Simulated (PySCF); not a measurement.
One of the candidates below gave these computed data.

All candidates are C6H9N.

| technique | computed result |
| --- | --- |
| Rotational structure | rotational constants A, B, C: 4.783, 2.700, 2.071 GHz [PBE0-D3(BJ)/def2-SVP] |
| Polarisability | 73.6 au [wB97X-D/def2-SVPD] |
| UV, strongest line | among the 6 lowest singlet transitions: S2 at 6.50 eV (191 nm, f = 0.125) [TDDFT wB97X-D/def2-SVPD] |
| Dipole | 1.57 D [wB97X-D/def2-SVPD] |
| UV, first state | lowest singlet excitation: 6.37 eV (195 nm, f = 0.037) [TDDFT wB97X-D/def2-SVPD] |

The electronic properties come from PySCF, for the isolated species, density fitting. Levels stand in brackets. Isolated species at its PBE0-D3(BJ)/def2-SVP geometry (one conformer only).

Question: Which candidate is it?
A. `C=C=C(C)/C=N/C`
B. `N[C@@H]1C=C[C@H]2C[C@@H]12`
C. `N#CC1CCCC1`
D. `C=CC(=C)/C=N\C`

Answer: B. It is `N[C@@H]1C=C[C@H]2C[C@@H]12`. Numbering: `[NH2:1][C@@H:2]1[CH:3]=[CH:4][C@H:5]2[CH2:6][C@@H:7]12`. Its formula, C6H9N, gives 3 degrees of unsaturation: 2 rings and 1 π bond in the structure found. The optimised geometry has point group C1 and is an asymmetric top.

The others, at the same levels:
- `N#CC1CCCC1` fails: its computed lowest singlet excitation is 7.64 eV (162 nm, f = 0.000) (against 6.37 eV), static isotropic polarisability is 71.1 au (against 73.6 au) and rotational constant A is 5.312 GHz (against 4.783 GHz).
- `C=CC(=C)/C=N\C` fails: its computed lowest singlet excitation is 4.61 eV (269 nm, f = 0.003) (against 6.37 eV), static isotropic polarisability is 84.7 au (against 73.6 au) and rotational constant A is 4.162 GHz (against 4.783 GHz).
- `C=C=C(C)/C=N/C` fails: its computed lowest singlet excitation is 4.83 eV (257 nm, f = 0.000) (against 6.37 eV), strongest line among the 6 lowest singlet transitions is S4 at 5.90 eV (210 nm, f = 0.706) (against S2 at 6.50 eV) and static isotropic polarisability is 91.3 au (against 73.6 au).

Each candidate is one conformer, not necessarily the lowest. Dipoles, sizes and rotational constants follow the conformer. The torsions of the flexible species, by atom-mapped SMILES:
- `[CH2:1]=[CH:2][C:3](=[CH2:4])/[CH:5]=[N:6]\[CH3:7]`: C1–C2–C3–C4 -173°, C2–C3–C5–N6 -123°
- `[CH2:1]=[C:2]=[C:3]([CH3:4])/[CH:5]=[N:6]/[CH3:7]`: C2–C3–C5–N6 180°

The conformers of `N[C@@H]1C=C[C@H]2C[C@@H]12` and `N#CC1CCCC1` aren't listed.

Wall time of the runs with 16 atoms in the input: PBE0-D3(BJ)/def2-SVP geometry optimisation (3 runs), 26 to 93 s each; TDDFT wB97X-D/def2-SVPD (4 runs), 78 s to 4.3 min each. They ran on one thread of Arm Neoverse N1 (where recorded). This isn't a like-for-like benchmark. Some hosts were shared with other jobs, which can slow a run.
